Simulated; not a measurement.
Results of a calculation; reference values are marked as such.
Isoelectronic series with 41 electrons, each ion in its NIST ground configuration. Code: a radial shooting solver on a logarithmic mesh with Libxc functionals. Model: Dirac Kohn-Sham, PBE, spin-unpolarised, spherical densities, finite nucleus; open shells are shared between the two j in proportion to 2j + 1; Fermi nuclear charge, rms radius of each element as measured or else 0.836 A^(1/3) + 0.57 fm. Total energies (hartree) and orbital eigenvalues (hartree) (* marks an orbital that is empty in some or all of the ions):

ion	configuration	E (hartree)	4d5/2	4d3/2	5s1/2*
Nb	[Kr] 4d4 5s1	-3820.06212	-0.10952	-0.11520	-0.14633
Tc2+	[Kr] 4d5	-4285.36079	-0.82229	-0.83361	-0.67651
Rh4+	[Kr] 4d5	-4781.03039	-1.99784	-2.01761	-1.49262
Ag6+	[Kr] 4d5	-5307.11690	-3.49728	-3.52800	-2.52143
In8+	[Kr] 4d5	-5863.84186	-5.28969	-5.33428	-3.74618
Sb10+	[Kr] 4d5	-6451.49205	-7.36078	-7.42258	-5.15938
I12+	[Kr] 4d5	-7070.39642	-9.70250	-9.78533	-6.75725
Cs14+	[Kr] 4d5	-7720.9242	-12.30983	-12.41799	-8.53790
La16+	[Kr] 4d5	-8403.4775	-15.17938	-15.31772	-10.50059
Pr18+	[Kr] 4d5	-9118.4964	-18.30880	-18.48271	-12.64534
Pm20+	[Kr] 4d5	-9866.4464	-21.69641	-21.91187	-14.97273
Eu22+	[Kr] 4d5	-10647.8221	-25.34099	-25.60461	-17.48375
Tb24+	[Kr] 4d5	-11463.2509	-29.24163	-29.56067	-20.17987
Ho26+	[Kr] 4d5	-12313.2096	-33.39771	-33.78011	-23.06265
Tm28+	[Kr] 4d5	-13198.4417	-37.80873	-38.26319	-26.13421
Lu30+	[Kr] 4d5	-14119.5258	-42.47440	-43.01037	-29.39668
Ta32+	[Kr] 4d5	-15077.3633	-47.39450	-48.02221	-32.85284
Re34+	[Kr] 4d5	-16072.6435	-52.56894	-53.29948	-36.50534
Ir36+	[Kr] 4d5	-17106.2379	-57.99768	-58.84302	-40.35732
Au38+	[Kr] 4d5	-18179.0881	-63.68077	-64.65378	-44.41219
Tl40+	[Kr] 4d5	-19292.1949	-69.61830	-70.73281	-48.67366
Bi42+	[Kr] 4d5	-20446.6426	-75.81040	-77.08125	-53.14575
At44+	[Kr] 4d5	-21643.6839	-82.25723	-83.70031	-57.83301

4d5/2 drops below 5s1/2 between Nb and Tc2+. 4d3/2 drops below 5s1/2 between Nb and Tc2+.

Timing: 23 timed runs behind this took 0.1 to 2.8 s of wall time each (median 0.1 s), on one thread of Arm Neoverse V2. The hosts were shared with other jobs.
